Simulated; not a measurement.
Te2+, configuration [Kr] 4d10 5s2 5p1 6p1 (not the ground configuration).

Calculated with a radial shooting solver on a logarithmic mesh with Libxc functionals: Dirac Kohn-Sham, SOGGA, spin-unpolarised, spherical densities, finite nucleus; open shells are shared between the two j in proportion to 2j + 1; Fermi nuclear charge, rms radius 4.7423 fm.

Energy parts (eV):
| part | energy |
|---|---|
| total | -184812.449 |
| kinetic | 195433.668 |
| electron-nucleus | -447832.886 |
| Hartree | 72265.880 |
| exchange-correlation | -4679.112 |

Orbitals (lengths in bohr, moments of r in powers of bohr):
1s1/2: occ. 2; eigenvalue (eV) -31613.62; <r> 0.02782; <r^2> 0.001049; <1/r> 55.55; small-component weight 3.66e-02
2s1/2: occ. 2; eigenvalue (eV) -4867.831; <r> 0.1195; <r^2> 0.01689; <1/r> 12.94; small-component weight 7.80e-03
2p1/2: occ. 2; eigenvalue (eV) -4563.240; <r> 0.1008; <r^2> 0.01251; <1/r> 12.92; small-component weight 7.83e-03
2p3/2: occ. 4; eigenvalue (eV) -4288.955; <r> 0.1064; <r^2> 0.01380; <1/r> 11.96; small-component weight 7.44e-03
3s1/2: occ. 2; eigenvalue (eV) -988.5200; <r> 0.3220; <r^2> 0.1187; <1/r> 4.600; small-component weight 2.29e-03
3p1/2: occ. 2; eigenvalue (eV) -863.1922; <r> 0.3123; <r^2> 0.1134; <1/r> 4.511; small-component weight 2.23e-03
3p3/2: occ. 4; eigenvalue (eV) -812.0718; <r> 0.3238; <r^2> 0.1216; <1/r> 4.273; small-component weight 2.13e-03
3d3/2: occ. 4; eigenvalue (eV) -590.7040; <r> 0.2947; <r^2> 0.1030; <1/r> 4.126; small-component weight 2.01e-03
3d5/2: occ. 6; eigenvalue (eV) -580.0103; <r> 0.2984; <r^2> 0.1054; <1/r> 4.065; small-component weight 1.98e-03
4s1/2: occ. 2; eigenvalue (eV) -188.8187; <r> 0.7645; <r^2> 0.6609; <1/r> 1.836; small-component weight 6.44e-04
4p1/2: occ. 2; eigenvalue (eV) -145.7123; <r> 0.8011; <r^2> 0.7321; <1/r> 1.724; small-component weight 5.83e-04
4p3/2: occ. 4; eigenvalue (eV) -135.9654; <r> 0.8297; <r^2> 0.7851; <1/r> 1.647; small-component weight 5.50e-04
4d3/2: occ. 4; eigenvalue (eV) -67.0840; <r> 0.9589; <r^2> 1.078; <1/r> 1.387; small-component weight 4.09e-04
4d5/2: occ. 6; eigenvalue (eV) -65.6018; <r> 0.9706; <r^2> 1.104; <1/r> 1.368; small-component weight 4.00e-04
5s1/2: occ. 2; eigenvalue (eV) -36.8823; <r> 1.926; <r^2> 4.162; <1/r> 0.6779; small-component weight 1.22e-04
5p1/2: occ. 0.333333; eigenvalue (eV) -26.7193; <r> 2.199; <r^2> 5.453; <1/r> 0.5883; small-component weight 9.41e-05
5p3/2: occ. 0.666667; eigenvalue (eV) -25.5098; <r> 2.273; <r^2> 5.829; <1/r> 0.5667; small-component weight 8.88e-05
6p1/2: occ. 0.333333; eigenvalue (eV) -9.9838; <r> 5.093; <r^2> 28.71; <1/r> 0.2500; small-component weight 2.27e-05
6p3/2: occ. 0.666667; eigenvalue (eV) -9.7409; <r> 5.194; <r^2> 29.87; <1/r> 0.2450; small-component weight 2.22e-05

The highest occupied level is 6p3/2 at -9.741 eV. The density falls to 0.001 e/bohr^3 at r = 4.91 bohr.

The run behind this took 0.17 s of wall time on one thread (processor not recorded).
